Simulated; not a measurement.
Spin states of MnH, started linear. Each multiplicity (5, 7) was relaxed separately, from its own PBE0/def2-TZVP geometry; that of the quintet:

```xyz
2

Mn    -0.0080    -0.0026    -0.8125
H      0.0080     0.0026     0.8125
```

Charge 0. Energies are electronic, without zero-point terms. Runs at multiplicity 1, 3 are not shown (unconverged, doubtful or too high), so this orders the listed states alone. The multiplicity alone is fixed; the spatial state is the one that the search reached.

Results with frozen-core CCSD(T)/def2-TZVP (unrestricted):

| state | ΔE (kcal/mol) | <S²> of the reference | point group | bonding | Hessian |
|---|---|---|---|---|---|
| quintet | 6.7 | 6.99 | C∞v | same bonds | minimum |
| septet | 0.0 | 12.00 | C∞v | same bonds | minimum |

- quintet: Distances (Å): Mn1–H2 1.662.
- septet: Distances (Å): Mn1–H2 1.739.

Frozen core orbitals: 5, fewer than the noble-gas cores hold.
quintet: <S²> of the reference determinant is 6.99 against 6.00 for a pure state, so the energy is that of a mixture of spin states.
quintet: The T1 diagnostic is 0.045, a warning sign for a single-reference method.
